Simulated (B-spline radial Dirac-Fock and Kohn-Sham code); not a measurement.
ΔSCF core binding energies without Breit or QED terms, calculated with a radial finite-basis atomic code.

A sound run for atomic plutonium, configuration [Rn] 5f6 7s2: The ground state converged in 12 iterations, with total energy -29655.85860 Ha, virial ratio 1.80880 and highest orbital energy -5.14 eV. ΔSCF binding energies: K (1s) 122578.1 eV, L3 (2p3/2) 18121.4 eV, M5 (3d5/2) 3787.9 eV.

A second run, with one unsound setting: The ground state had not converged after 99 iterations, with total energy -29655.85185 Ha, virial ratio 1.80884 and highest orbital energy -4.82 eV. ΔSCF binding energies: K (1s) 122578.0 eV, L3 (2p3/2) 18121.3 eV, M5 (3d5/2) 3787.8 eV (not all states converged, so these are not final).

```
iter   energy (Ha)        error
   1   -29643.19048400  4.00e+00
   2   -29650.42219879  5.17e-01
   3   -29650.81852511  4.94e-01
   4   -29651.18709635  4.72e-01
   5   -29651.52976385  4.50e-01
   6   -29651.84826246  4.28e-01
   7   -29652.14421718  4.06e-01
   8   -29652.41914945  3.86e-01
   9   -29652.67448320  3.65e-01
  17   -29654.15462690  2.67e-01
  25   -29654.95774686  1.91e-01
  33   -29655.38512768  1.34e-01
  41   -29655.60850763  9.18e-02
  49   -29655.72392220  6.24e-02
  57   -29655.78359913  4.66e-02
  65   -29655.81499313  3.50e-02
  73   -29655.83207142  2.66e-02
  81   -29655.84178342  2.04e-02
  89   -29655.84757293  1.63e-02
  97   -29655.85117631  1.36e-02
  99   -29655.85185297  1.30e-02
```

Problem. Which fault fits the second run best?
A. too few quadrature points
B. spline order too low
C. speed of light below Z
D. damping too heavy

Solution. D. The input had damp = 0.97; ndamp = 100: damp is so close to 1 that the orbitals hardly move in each step.
